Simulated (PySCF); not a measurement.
Someone meant to run PySCF with PBE0/6-31G, IEF-PCM(water) on H₂O₄P, charge -1, singlet, geometry from GFN2-xTB (a state made from the parent by changing its charge).

Here is a job for PySCF.
```python
from pyscf import gto, scf, dft, solvent

mol = gto.M(
    atom='''
O    -0.74627123   -0.85700620   -1.09193195
P    -0.17183697   -0.04472792    0.01030362
O    -0.94107958    0.41780104    1.19310824
O     0.56483142    1.30367426   -0.64755758
O     1.19556244   -0.84545653    0.54200151
H     0.58890688    1.86727223    0.12063863
H     1.40430333   -1.34845410   -0.24015474
''',
    basis='6-31g',
    charge=-1,
    verbose=3,
)

mf = dft.RKS(mol)
mf.xc = 'pbe0'
mf = mf.PCM()
mf.with_solvent.method = 'IEF-PCM'
mf.with_solvent.eps = 1.78
mf.kernel()
```

What the program printed (banner, timings and long lists left out):

```
WARN: PCM is an experimental feature. It is still in testing.
Features and APIs may be changed in the future.

converged SCF energy = -642.909501600236
```

Find the mistake and give the fix.

The optical dielectric constant of water was typed for the static one. The run ends without an error, but with the wrong result: -642.90950 Eh against -642.97383 Eh for the correct input (40.37 kcal/mol). Mend: 78.3553.
```diff
 mf.with_solvent.method = 'IEF-PCM'
-mf.with_solvent.eps = 1.78
+mf.with_solvent.eps = 78.3553
 mf.kernel()
```
